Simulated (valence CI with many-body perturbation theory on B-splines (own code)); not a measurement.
**Energy levels of Db2+**

Method: relativistic CI+MBPT: three valence electrons over a frozen Dirac-Fock core [Rn] 5f14, radial functions for each j: 7 s, 7 p, 8 d, 6 f, 4 g, 1 h, with the one-electron correlation potential Σ1 (screened to all orders), the two-electron term Σ2, the three-electron term Σ3, Breit, model QED; selected single and double excitations, second order for the rest, scaled by the run's own slope (own B-spline code, finite nucleus).

No measured levels were compared; by estimate terms of the open shell hold to 2 to 4 % of their energy, and close levels can change places; different configurations can be misplaced against each other by 1,000 to 8,000 cm⁻¹.

Levels 181 to 225 of 245, with energies above the lowest level, (6d3/2^2 7s) J=3/2 [a]. "Leading %" is the weight of the configuration and term that name the level; weights of strongly mixed levels are sums over their largest components and can fall short. In the jj column 3d3/2^4 stands for four electrons in 3d with j = 3/2. Lifetimes count E1, E2, E3, M1 and M2 decay at the calculated energies, and are blank where another channel may lead or the interval is too uncertain; long ones can be off by a factor of two.

```tsv
No.	Configuration	Term	J	E (cm⁻¹)	Leading %	Leading jj	Second component	Lifetime
181	6d²7d	⁴P	3/2	131761	37	6d3/2 6d5/2 7d5/2 (40 %)	13 % 6d²7d ²D	814 ps
182	6d²8p	⁴G°	7/2	131777	22	6d3/2^2 8p3/2 (60 %)	20 % 6d²8p ²G°	2.59 ns
183	6d²8p	⁴D°	1/2	131984	52	6d3/2^2 8p3/2 (74 %)	20 % 6d²8p ²P°	2.28 ns
184	6d7s7d	²D	5/2	132031	31	6d5/2 7s 7d5/2 (32 %)	16 % 6d7p² ²D	1.33 ns
185	6d²8p	⁴F°	3/2	132079	31	6d3/2^2 8p3/2 (82 %)	24 % 6d²8p ⁴D°	2.70 ns
186	6d²8p	⁴F°	5/2	132091	33	6d3/2^2 8p3/2 (78 %)	17 % 6d²8p ²F°	2.92 ns
187	6d²6f	⁴H°	7/2	132267	33	6d3/2^2 6f5/2 (66 %)	26 % 6d²6f ²G°	2.40 ns
188	6d²8s	⁴P	5/2	132284	29	6d3/2 6d5/2 8s (16 %)	10 % 7s²7d ²D	624 ps
189	6d7s7d	²G	9/2	132354	43	6d5/2 7s 7d5/2 (28 %)	18 % 6d7p² ²G	1.47 ns
190	6d²7d	⁴F	5/2	132375	21	6d3/2 6d5/2 7d3/2 (42 %)	12 % 6d²7d ⁴D	580 ps
191	6d²6f	²P°	1/2	132638	34	6d3/2^2 6f5/2 (67 %)	14 % 6d²6f ⁴D°	613 ps
192	6d²7d	⁴F	3/2	132766	18	6d3/2 6d5/2 7d3/2 (28 %)	12 % 6d7p² ⁴P	491 ps
193	6d²7d	²G	7/2	132832	16	6d3/2 6d5/2 7d5/2 (31 %)	13 % 6d7s7d ⁴D	718 ps
194	6d²6f	⁴D°	5/2	132983	17	6d3/2^2 6f7/2 (63 %)	15 % 6d²6f ²D°	517 ps
195	6d²6f	²P°	3/2	133069	20	6d3/2^2 6f7/2 (72 %)	18 % 6d²6f ⁴P°	448 ps
196	6d²6f	⁴G°	7/2	133350	17	6d3/2^2 6f7/2 (66 %)	12 % 6d²6f ⁴F°	568 ps
197	7s²8p	²P°	1/2	133355	42	7s^2 8p1/2 (42 %)	14 % 6d²8p ²P°	3.94 ns
198	6d²6f	⁴I°	11/2	133360	25	6d3/2^2 6f7/2 (78 %)	22 % 6d²6f ²H°	742 ps
199	6d7s7d	⁴P	1/2	133403	21	6d5/2 7s 7d3/2 (31 %)	17 % 6d²7d ²S	593 ps
200	6d7s7d	⁴D	7/2	133439	38	6d5/2 7s 7d5/2 (35 %)	13 % 6d7s7d ⁴F	681 ps
201	6d²7d	²F	5/2	133462	15	6d5/2 7s 7d3/2 (32 %)	15 % 6d7s7d ⁴F	611 ps
202	6d²6f	⁴H°	9/2	133613	31	6d3/2^2 6f7/2 (77 %)	18 % 6d²6f ²H°	622 ps
203	6d7s7d	²P	3/2	133635	20	6d5/2 7s 7d5/2 (51 %)	17 % 6d²7d ²P	873 ps
204	6d²6f	⁴F°	3/2	133727	18	6d3/2^2 6f5/2 (55 %)	18 % 6d6f7s ⁴F°	358 ps
205	6d7s7d	⁴F	7/2	133784	30	6d5/2 7s 7d3/2 (41 %)	17 % 6d7s7d ²G	614 ps
206	6d7s7d	²P	1/2	133845	30	6d5/2 7s 7d5/2 (37 %)	22 % 6d7p² ⁴P	512 ps
207	6d7s7d	⁴G	11/2	134012	54	6d5/2 7s 7d5/2 (54 %)	18 % 6d²7d ⁴G	775 ps
208	6d7s7d	⁴G	9/2	134034	31	6d5/2 7s 7d3/2 (46 %)	12 % 6d7s7d ²G	744 ps
209	7s²7d	²D	3/2	134280	23	7s^2 7d3/2 (23 %)	16 % 6d²7d ⁴F	496 ps
210	6d7p²	²F	5/2	134377	14	6d5/2 7p1/2 7p3/2 (30 %)	9 % 6d7p² ⁴D	641 ps
211	6d²6f	⁴G°	5/2	134599	30	6d3/2^2 6f5/2 (65 %)	24 % 6d²6f ²F°	335 ps
212	6d²7d	⁴F	3/2	134838	25	6d3/2 6d5/2 7d3/2 (21 %)	10 % 6d²8s ²P	481 ps
213	6d7s7d	⁴F	9/2	134914	28	6d3/2 6d5/2 7d3/2 (23 %)	11 % 6d²7d ²G	668 ps
214	6d²8p	⁴G°	7/2	134964	25	6d3/2 6d5/2 8p1/2 (50 %)	14 % 6d6f7s ⁴H°	867 ps
215	6d7s7d	⁴P	5/2	135078	20	6d3/2^2 7d5/2 (18 %)	15 % 6d²7d ⁴P	646 ps
216	6d7s8p	⁴D°	3/2	135125	43	6d3/2 7s 8p3/2 (88 %)	20 % 6d7s8p ⁴P°	2.14 ns
217	6d²8p	⁴D°	5/2	135243	16	6d3/2 6d5/2 8p1/2 (45 %)	14 % 6d7s8p ⁴D°	1.58 ns
218	6d²7d	²F	7/2	135378	29	6d3/2 6d5/2 7d5/2 (37 %)	11 % 6d²7d ⁴G	706 ps
219	6d6f7s	⁴H°	7/2	135414	56	6d3/2 6f5/2 7s (74 %)	20 % 6d6f7s ²G°	1.49 ns
220	6d7s7d	⁴P	3/2	135505	27	6d5/2 7s 7d3/2 (35 %)	15 % 6d7s7d ⁴S	496 ps
221	6d7s7d	⁴G	11/2	135587	38	6d3/2 6d5/2 7d3/2 (40 %)	29 % 6d²7d ²H	728 ps
222	6d7s8p	⁴D°	5/2	135714	23	6d3/2 7s 8p3/2 (31 %)	21 % 6d6f7s ⁴F°	700 ps
223	6d7s7d	⁴F	9/2	135777	29	6d5/2 7s 7d5/2 (28 %)	26 % 6d²8s ²G	876 ps
224	6d7s8p	⁴P°	1/2	135923	76	6d3/2 7s 8p3/2 (92 %)	12 % 6d7s8p ⁴D°	2.82 ns
225	6d²7d	⁴P	1/2	135978	17	6d3/2 6d5/2 7d5/2 (35 %)	13 % 6d7s7d ²S	704 ps
```

Where two levels of one J and parity lie close, their mixing, g and order are uncertain.

Time and hardware: the run behind this took 2.4 min (wall time) on one thread of Intel Xeon at 2.3 GHz. The host was shared, so the time is rough.
